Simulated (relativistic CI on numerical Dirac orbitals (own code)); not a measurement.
**Line list: Forbidden lines, Lr LXVI**

Computed by Dirac-Coulomb-Breit CI, KLI orbitals optimised for each configuration, model QED (radiative potential, 1s self-energy scaled to tabulated hydrogen-like ionisation energies), unscaled Slater integrals (own radial code, finite nucleus).

CI space (outside the closed core [Ar] 3d10): 4s2.4p6.4d2, 4s2.4p6.4d.4f, 4s2.4p5.4d3, 4s2.4p5.4d2.4f, 4s.4p6.4d3, 4s.4p6.4d2.4f, 4s2.4p6.4f.5s, 4s2.4p6.4d.5s, 4s2.4p6.4d.5p, 4s2.4p6.4d.5d, 4s2.4p5.4d2.5s, 4s2.4p6.4d.5f, 4s2.4p6.4d.5g, 4s2.4p6.5s.5p, 4s.4p6.4d2.5s, 4s2.4p6.4d.6s, 4s2.4p6.4d.6d, 4s2.4p6.4d.6g, 4s2.4p6.4f2, 4s2.4p5.4f3, 4s.4p6.4f3, 4p6.4d4, 4p5.4d5, 4p5.4d4.4f, 4s2.4p6.4f.5p, 4s2.4p5.4f2.5p, 4s.4p6.4f2.5p, 4s2.4p6.5s2, 4s2.4p5.4f.5s2, 4s.4p6.4f.5s2, 4s2.4p6.5p2, 4s2.4p5.4f.5p2, 4s.4p6.4f.5p2, 4p6.4d3.5s, 4p5.4d4.5s, 4p5.4d3.4f.5s, 4s.4p6.4d.5s2, 4s.4p5.4d.4f.5s2, 4p6.4d.4f.5s2. Double excitations out of closed p, d and f shells are left out; levels of such configurations are missing from the list, as are those of other unlisted configurations, and high levels can miss mixing partners. These lack a partner that the ground configuration has and come out too high: 4s2.4p5.4d2.5s, 4s.4p6.4d2.5s.

| λ vac (Å) | Lower | Upper | Type | A (s⁻¹) | log gf |
| --- | --- | --- | --- | --- | --- |
| 32.356 | 4s2.4p6.4d2 1G_4 [6] | 4s2.4p5.4d3 3H°_6 [57] | M2 | 1.35e+05 | -6.56 |
| 102.48 | 4s2.4p6.4d2 3P_1 [5] | 4s2.4p6.4d2 1S_0 [9] | M1 | 1.73e+07 | -4.56 |
| 107.01 | 4s2.4p5.4d3 3G°_5 [19] | 4s2.4p5.4d3 3H°_6 [57] | M1 | 1.25e+06 | -4.56 |
| 107.58 | 4s2.4p5.4d3 3H°_6 [22] | 4s2.4p5.4d3 3H°_6 [57] | M1 | 4.37e+05 | -5.01 |
| 108.15 | 4s2.4p6.4d2 3F_3 [3] | 4s2.4p6.4d2 1D_2 [8] | M1 | 1.83e+06 | -4.79 |
| 109.58 | 4s2.4p6.4d2 3F_2 [1] | 4s2.4p6.4d2 3P_1 [5] | M1 | 6.88e+05 | -5.43 |
| 112.19 | 4s2.4p6.4d2 3F_2 [1] | 4s2.4p6.4d2 3P_2 [4] | M1 | 4.81e+06 | -4.34 |
| 113.50 | 4s2.4p6.4d2 3F_3 [3] | 4s2.4p6.4d2 3F_4 [7] | M1 | 1.04e+07 | -3.74 |
| 113.79 | 4s2.4p5.4d3 5G°_5 [45] | 4s2.4p5.4d3 3H°_6 [89] | M1 | 7.19e+06 | -3.74 |
| 114.52 | 4s2.4p6.4d2 3P_2 [4] | 4s2.4p6.4d2 1D_2 [8] | M1 | 8.36e+06 | -4.09 |
| 115.02 | 4s2.4p5.4d2.4f 5K_8 [193] | 4s2.4p5.4d2.4f 5K_9 [343] | M1 | 6.47e+06 | -3.61 |
| 116.14 | 4s2.4p5.4d2.4f 3I_7 [223] | 4s2.4p5.4d2.4f 5I_8 [366] | M1 | 5.93e+06 | -3.69 |
| 116.62 | 4s2.4p5.4d3 3H°_6 [22] | 4s2.4p5.4d3 3I°_7 [50] | M1 | 3.79e+06 | -3.94 |
| 117.07 | 4s2.4p5.4d3 5G°_6 [47] | 4s2.4p5.4d3 3H°_6 [89] | M1 | 7.63e+06 | -3.69 |
| 117.37 | 4s2.4p6.4d2 3P_1 [5] | 4s2.4p6.4d2 1D_2 [8] | M1 | 3.76e+06 | -4.41 |
| 119.06 | 4s2.4p6.4d2 3F_2 [1] | 4s2.4p6.4d2 3F_3 [3] | M1 | 1.05e+07 | -3.81 |
| 120.18 | 4s2.4p5.4d3 1H°_5 [28] | 4s2.4p5.4d3 3H°_6 [57] | M1 | 2.37e+06 | -4.18 |
| 121.44 | 4s2.4p5.4d3 3G°_5 [19] | 4s2.4p5.4d3 5G°_6 [47] | M1 | 2.03e+06 | -4.23 |
| 122.18 | 4s2.4p5.4d3 3H°_6 [22] | 4s2.4p5.4d3 5G°_6 [47] | M1 | 6.44e+06 | -3.73 |
| 122.68 | 4s2.4p5.4d3 3I°_7 [50] | 4s2.4p5.4d3 3H°_6 [89] | M1 | 8.26e+05 | -4.62 |
| 123.69 | 4s2.4p5.4d3 3G°_5 [52] | 4s2.4p5.4d3 3H°_6 [89] | M1 | 2.87e+06 | -4.07 |
| 123.76 | 4s2.4p6.4d2 1G_4 [6] | 4s2.4p6.4d2 3F_4 [7] | M1 | 3.19e+06 | -4.18 |
| 126.33 | 4s2.4p6.4d2 3P_0 [2] | 4s2.4p6.4d2 3P_1 [5] | M1 | 5.70e+06 | -4.39 |
| 126.75 | 4s2.4p6.4d.4f 3H°_5 [40] | 4s2.4p6.4d.4f 3H°_6 [82] | M1 | 5.90e+06 | -3.73 |
| 132.00 | 4s2.4p5.4d2.4f 3L_9 [213] | 4s2.4p5.4d2.4f 5K_9 [343] | M1 | 2.66e+06 | -3.88 |
| 136.63 | 4s2.4p5.4d3 3G°_5 [59] | 4s2.4p5.4d3 3H°_6 [89] | M1 | 4.50e+05 | -4.79 |
| 138.69 | 4s2.4p5.4d3 1H°_5 [28] | 4s2.4p5.4d3 5G°_6 [47] | M1 | 1.66e+06 | -4.21 |
| 143.86 | 4s2.4p5.4d2.4f 3I_7 [127] | 4s2.4p5.4d2.4f 5K_8 [193] | M1 | 6.94e+06 | -3.44 |
| 158.88 | 4s2.4p5.4d2.4f 3K_8 [254] | 4s2.4p5.4d2.4f 5K_9 [343] | M1 | 2.20e+06 | -3.80 |
| 189.64 | 4s2.4p5.4d3 3G°_5 [59] | 4s2.4p6.4d.4f 3H°_6 [82] | M1 | 3.48e+05 | -4.61 |

Terms are leading LS components. Brackets give the number of a level in order of energy, since labels repeat. The list gives strong lines, with weight on those to low levels, among the lowest 400 of 7480 levels, so that lines to higher ones, which can be the strongest, are missing. Levels whose partners in the same complex of configurations lie outside the list can be far off, and so can their lines. Rates are taken at the computed energies, electric ones in the length gauge.

At this charge energies of transitions that change n are usually good to better than 1 %, and those within a shell (Δn = 0) to a few per cent.

LS names give the leading component of a level, which can be under half, so a name can repeat, a term be missing and a line seem to break the LS rules.

Run time: the calculation behind this took 17 s of wall time on one thread of Intel Xeon Platinum 8488C (Sapphire Rapids). The host was shared, so the time is rough.
